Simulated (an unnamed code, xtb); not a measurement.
## Two structures of CH2AlGaSi

Structure I is a singlet given by its coordinates and structure II is a singlet given by its coordinates. Both are isolated molecules in the gas phase, relaxed with PBE0-D3(BJ)/def2-SVP.

I (Å):

```xyz
6

C     0.6210   -0.5341    0.4545
Al   -1.1472    0.1826    0.2885
Ga    1.5989    0.4465    1.9183
Si    1.0836   -1.8026   -0.5775
H    -2.2109   -0.3481   -0.7676
H    -1.5473    1.3750    1.2761
```

Close contacts (Å): C1–Al2 1.92, C1–Ga3 2.02, C1–Si4 1.70, Al2–H5 1.59, Al2–H6 1.60.

II (Å):

```xyz
6

C    -0.3106   -0.5256    1.5308
Al    0.6413   -1.2073    3.0040
Ga   -1.1784    1.3291    0.3967
Si    0.1102    1.0144    2.4963
H    -0.8111   -0.9249    0.6267
H     1.2006   -2.5009    3.7173
```

Close contacts (Å): C1–Al2 1.88, C1–Ga3 2.34, C1–Si4 1.87, Al2–Si4 2.34, Ga3–Si4 2.48, C1–H5 1.11, Al2–H6 1.58.

Question: Estimate E(II) − E(I) at the level CCSD(T)/def2-TZVP.

Answer: Calculated at CCSD(T)/def2-TZVP: E(II) − E(I) = +35.4 kJ/mol, so structure I lies lower.

The same difference at several levels:

```
               level              geometry  E(II) − E(I) (kJ/mol)  departure from the last row (kJ/mol)  job, with rough time for the two
PBE0-D3(BJ)/def2-SVP  PBE0-D3(BJ)/def2-SVP                   +10.6                                 −24.8                optimisation, 57 s
        HF/def2-TZVP  PBE0-D3(BJ)/def2-SVP                   +93.6                                 +58.2           part of the CCSD(T) run
       MP2/def2-TZVP  PBE0-D3(BJ)/def2-SVP                   +28.1                                  −7.2           part of the CCSD(T) run
   CCSD(T)/def2-TZVP  PBE0-D3(BJ)/def2-SVP                   +35.4                                                      single point, 67 s
```

None of the levels shown reverses the order. The largest departure from CCSD(T)/def2-TZVP is that of HF/def2-TZVP, 58.2 kJ/mol. Levels run at GFN2-xTB geometries aren't shown.

With harmonic frequencies from PBE0-D3(BJ)/def2-SVP (ideal gas, rigid rotor, one conformer each, 298.15 K, 1 atm): the zero-point term adds +8.3 kJ/mol; ΔH is +41.8 and ΔG +48.6 kJ/mol.

The correlated steps freeze 20 core orbitals; the filled d shell of Ga is correlated, in a basis made for valence electrons. Programs: unnamed code; the last row on 2 threads of Arm Neoverse V1 on a shared host.

Run times (inputs of 6 atoms): on 2 threads of Arm Neoverse V1. The machines were shared, and the unnamed code was a development build.
